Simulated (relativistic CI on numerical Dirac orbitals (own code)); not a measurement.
Method of calculation: Dirac-Coulomb-Breit CI, orbitals from a KLI potential per configuration, a model potential for QED, unscaled Slater integrals (own radial code, finite nucleus).

The strongest absorption lines from the ground level of an ion, among the configurations computed and to levels below about 3150 eV (vacuum wavelength in nm, gf): 0.40260 (0.09), 0.40381 (0.73), 0.40404 (0.51), 0.40504 (0.36), 0.40542 (0.083), 1.8309 (1.9), 1.9281 (1.3), 2.0047 (0.12).

Which ion is it?
A. Th⁶³⁺
B. Th⁶⁵⁺
C. Fm⁷⁵⁺
D. Th⁶⁷⁺

B. Th⁶⁵⁺ has 25 electrons and the ground level 3s²3p⁶3d⁷ ⁴F9/2; the strongest line goes to 3s²3p⁵3d⁸ ⁴D°7/2. The pattern of lines fixes the number of electrons, and along that sequence the line energies rise steadily with the charge (about as its square where n changes within one kind of shell, about linearly where n is kept but much faster in heavy ions where fine structure, which grows about as Z⁴, sets the gap, and irregularly where shells cross), which fixes Z. Configurations outside the model, such as inner-shell arrays, can give stronger lines. At this charge energies of transitions that change n are usually good to better than 1 %, and those within a shell (Δn = 0) to a few per cent.

LS names give the leading component of a level, which can be under half, so a name can repeat, a term be missing and a line seem to break the LS rules.

The calculation behind this needed 2.5 s (wall time) on one thread (processor not recorded).
